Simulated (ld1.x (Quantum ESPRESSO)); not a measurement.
## Scattering properties, TM potential for Np (Z = 93)

ld1.x (Quantum ESPRESSO) 7.5 input, shortened:

```
&input
   title='Np', zed=93., rel=2, dft='PBE', iswitch=3,
   config='[Rn] 5f4 6d1 7s2 7p0', rel_dist='average'
 /
 &inputp
   pseudotype=2, tm=.true., lloc=-1, rcloc=1.60,
   nlcc=.false.
 /
4
7S  1  0   2.00   0.00  3.45  3.45  0.0
6P  2  1   6.00   0.00  1.80  1.80  0.0
6D  3  2   1.00   0.00  3.70  3.70  0.0
5F  4  3   4.00   0.00  1.65  1.65  0.0
 &test
   configts(1)='5f4 6p6 6d1 7s2 7p0'
 /
```

Open shells are filled in proportion to 2j + 1 (rel_dist='average').

The phase is arctan(r·u′/u) with u = r·R(r), unwrapped; energies in Ry, scanned from -4 to 5 Ry. A pole is an energy at which the radial function vanishes at the test radius. The pseudo phase is shifted by a multiple of π to meet the all-electron one at the reference energy, and phase errors are pseudo minus all-electron; the curves can meet again beyond the range given. Levels narrower than the energy grid can be missing from the lists of poles.

```json
{"channel": "s", "radius (bohr)": "4.00", "reference energy (Ry)": "-0.32", "poles, all-electron": "0.49, 4.50", "poles, pseudo": "-1.36, 0.49, 4.03", "unbroken range about the reference energy with phases within 0.05 rad": "-1.3 to 1.8", "phase error 1 Ry above the reference energy (rad)": "+0.001"}
{"channel": "p1/2", "radius (bohr)": "4.00", "reference energy (Ry)": "-2.29", "poles, all-electron": "-2.28, 1.14", "poles, pseudo": "-2.28, 0.99, 3.11", "unbroken range about the reference energy with phases within 0.05 rad": "below -0.2", "phase error 1 Ry above the reference energy (rad)": "-0.000"}
{"channel": "p3/2", "radius (bohr)": "4.00", "reference energy (Ry)": "-1.59", "poles, all-electron": "-1.56, 1.60", "poles, pseudo": "-1.56, 0.62, 1.89", "unbroken range about the reference energy with phases within 0.05 rad": "below -0.2", "phase error 1 Ry above the reference energy (rad)": "-0.005"}
{"channel": "d3/2", "radius (bohr)": "4.00", "reference energy (Ry)": "-0.19", "poles, all-electron": "0.09, 3.02", "poles, pseudo": "0.09, 2.67, 4.85", "unbroken range about the reference energy with phases within 0.05 rad": "below 1.0", "phase error 1 Ry above the reference energy (rad)": "-0.014"}
{"channel": "d5/2", "radius (bohr)": "4.00", "reference energy (Ry)": "-0.15", "poles, all-electron": "0.17, 3.15", "poles, pseudo": "0.17, 2.61, 4.62", "unbroken range about the reference energy with phases within 0.05 rad": "below 1.0", "phase error 1 Ry above the reference energy (rad)": "-0.017"}
{"channel": "f5/2", "radius (bohr)": "4.00", "reference energy (Ry)": "-0.34", "poles, all-electron": "-0.32, 2.02", "poles, pseudo": "-0.32, 2.03", "unbroken range about the reference energy with phases within 0.05 rad": "below 3.3", "phase error 1 Ry above the reference energy (rad)": "+0.004"}
{"channel": "f7/2", "radius (bohr)": "4.00", "reference energy (Ry)": "-0.27", "poles, all-electron": "-0.25, 2.05", "poles, pseudo": "-0.25, 2.07", "unbroken range about the reference energy with phases within 0.05 rad": "below 3.3", "phase error 1 Ry above the reference energy (rad)": "+0.005"}
```

An occupied level of the Bessel-basis test differs from the generator's by 0.07 Ry, so cutoffs and ghosts were not judged.

Phases in the p3/2 channel:

| E (Ry) | all-electron | pseudo |
| --- | --- | --- |
| -4.00 | 1.438 | 1.438 |
| -3.52 | 1.428 | 1.428 |
| -3.04 | 1.415 | 1.415 |
| -2.56 | 1.396 | 1.396 |
| -2.08 | 1.363 | 1.363 |
| -1.60 | -1.171 | -1.172 |
| -1.12 | -1.800 | -1.801 |
| -0.64 | -1.903 | -1.907 |
| -0.16 | -2.177 | -2.224 |
| 0.32 | -3.672 | -4.131 |
| 0.80 | -4.481 | -5.442 |
| 1.28 | -4.653 | -7.704 |
| 1.76 | -4.736 | -7.833 |
| 2.24 | -4.805 | -7.904 |
| 2.72 | -4.896 | -7.973 |
| 3.20 | -5.125 | -8.089 |
| 3.68 | -6.668 | -8.512 |
| 4.16 | -7.568 | -10.400 |
| 4.64 | -7.721 | -10.789 |

The calculation behind this took 3.6 s of wall time on one thread (processor not recorded).
